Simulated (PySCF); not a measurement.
Calculation: PBE-D3(BJ)/def2-TZVP // PBE0-D4/def2-SVP (PySCF). Isolated molecules, 0 K electronic values unless said otherwise. One relaxed conformer stands for a flexible species; it need not be the lowest. Excitations are Tamm–Dancoff values on a coarser integration grid. The basis has no diffuse functions, so Rydberg states are missing or too high.

Reference species (SMILES): `C[O][In]([O]C)[O]C` (neutral, multiplicity 1).

The LUMO comes out as -2.88 eV. The HOMO–LUMO gap comes out as 3.19 eV and the S1 excitation (TDA) is 3.30 eV.

Changed species: `C[O][In]([N](C)C)[N](C)C` (2 of 3 OCH3 replaced by N(CH3)2; the reference has 0 of 3 OCH3 replaced by N(CH3)2).

Predict the effect on the LUMO, HOMO–LUMO gap and S1 excitation (TDA).

the LUMO increases by 0.90 eV, to -1.98 eV; the HOMO–LUMO gap falls by 0.62 eV, to 2.57 eV; the S1 excitation (TDA) drops by 0.56 eV, to 2.74 eV.
